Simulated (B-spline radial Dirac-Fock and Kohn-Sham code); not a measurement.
X-ray scattering factor of Ds⁹³⁺

System: darmstadtium as Ds⁹³⁺, configuration [Ne] 3s2 3p5 (predicted ground configuration).

The run's input, task.json:

```json
{"items": [{
  "Z": 110,
  "q": 93,
  "cfg": [[1, 0, 2], [2, 0, 2], [2, 1, 6], [3, 0, 2], [3, 1, 5]],
  "A": 282,
  "rrms": 6.0522,
  "do": ["scatter"],
  "s": [0.0, 0.07, 0.09, 0.11, 0.13, 0.16, 0.2, 0.24, 0.29, 0.36, 0.43, 0.53, 0.64, 0.78, 0.95, 1.15, 1.4, 1.7, 2.07, 2.51, 3.06, 3.72, 4.52],
  "pz": [0, 0.1, 0.2, 0.3, 0.4, 0.5, 0.6, 0.8, 1.0, 1.2, 1.4, 1.6, 1.8, 2.0, 2.5, 3.0, 4.0, 5.0, 7.0, 10.0, 15.0, 20.0, 30.0, 40.0, 60.0, 100.0],
  "hv_scatter": [1000, 2000, 5000, 10000, 30000, 50000, 200000, 500000]
}]}
```

Run with: `python xray_run.py task.json out`

Calculated with a radial B-spline solver, using configuration-average Dirac-Fock orbitals. f₀ is the Fourier transform of the spherical electron density, S the Waller-Hartree incoherent function, and s = sin θ/λ. The electron scattering factor follows from the Mott-Bethe formula f_e = 0.023934 Å⁻¹·(Z − f₀)/s².

```tsv
s (Å⁻¹)	f₀	S	f_e (Å)
0	17.000	0.000	–
0.07	16.996	0.005	454.278
0.09	16.993	0.008	274.818
0.11	16.990	0.012	183.976
0.13	16.986	0.017	131.728
0.16	16.979	0.026	86.968
0.2	16.967	0.040	55.667
0.24	16.952	0.057	38.663
0.29	16.930	0.084	26.487
0.36	16.892	0.128	17.195
0.43	16.847	0.182	12.058
0.53	16.768	0.275	7.944
0.64	16.663	0.397	5.454
0.78	16.504	0.582	3.678
0.95	16.273	0.846	2.486
1.15	15.953	1.204	1.702
1.4	15.487	1.710	1.154
1.7	14.851	2.376	0.788
2.07	13.983	3.240	0.536
2.51	12.889	4.267	0.369
3.06	11.526	5.473	0.252
3.72	10.030	6.748	0.173
4.52	8.546	8.035	0.119
```

f₀ starts at the number of electrons, 17. The sum of ⟨r²⟩ over the electrons is 0.1135 bohr². For an ion f_e diverges as s goes to zero, because of the net charge.
